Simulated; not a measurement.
Cu(C2H4)Cl (C₂H₄ClCu). The state is a triplet with charge 0. Geometry PBE-D4/def2-SVP, that of the neutral singlet; atoms count from 1.

| atom | x (Å) | y (Å) | z (Å) |
| --- | --- | --- | --- |
| Cu1 | -0.901 | 0.526 | -0.647 |
| C2 | 0.943 | 0.194 | 0.133 |
| C3 | 0.054 | -0.775 | 0.583 |
| H4 | 1.611 | 0.003 | -0.725 |
| H5 | 1.182 | 1.080 | 0.746 |
| H6 | -0.438 | -0.686 | 1.567 |
| H7 | -0.009 | -1.763 | 0.095 |
| Cl8 | -2.442 | 1.422 | -1.752 |

At PBE0-D4/def2-TZVP a singlet of charge 0 lies 3.57 eV below the triplet at the same geometry.

**Question.** Estimate the Mulliken populations from the PBE0/def2-TZVP orbitals of the program.

**Answer.** 
```json
{"atom": "Cu1", "charge (e)": "0.52", "spin (α − β)": "1.00", "d electrons": "9.36"}
{"atom": "C2", "charge (e)": "-0.40", "spin (α − β)": "0.49", "d electrons": "–"}
{"atom": "C3", "charge (e)": "-0.40", "spin (α − β)": "0.49", "d electrons": "–"}
{"atom": "H4", "charge (e)": "0.15", "spin (α − β)": "-0.02", "d electrons": "–"}
{"atom": "H5", "charge (e)": "0.15", "spin (α − β)": "-0.02", "d electrons": "–"}
{"atom": "H6", "charge (e)": "0.15", "spin (α − β)": "-0.02", "d electrons": "–"}
{"atom": "H7", "charge (e)": "0.15", "spin (α − β)": "-0.02", "d electrons": "–"}
{"atom": "Cl8", "charge (e)": "-0.31", "spin (α − β)": "0.08", "d electrons": "–"}
```
Mulliken values depend strongly on the basis.

**Question.** Where does the spin sit?

**Answer.** Summed by element: Cu 1.00, C 0.99, H -0.07, Cl 0.08, of 2 unpaired in all. Largest on single atoms: Cu1 1.00, C3 0.49, C2 0.49.

**Question.** And the Mayer bond orders between heavy atoms (over 0.3)?

**Answer.** Cu1–C2 0.56 (2.03 Å); Cu1–C3 0.56 (2.03 Å); Cu1–Cl8 1.03 (2.10 Å); C2–C3 1.07 (1.39 Å).
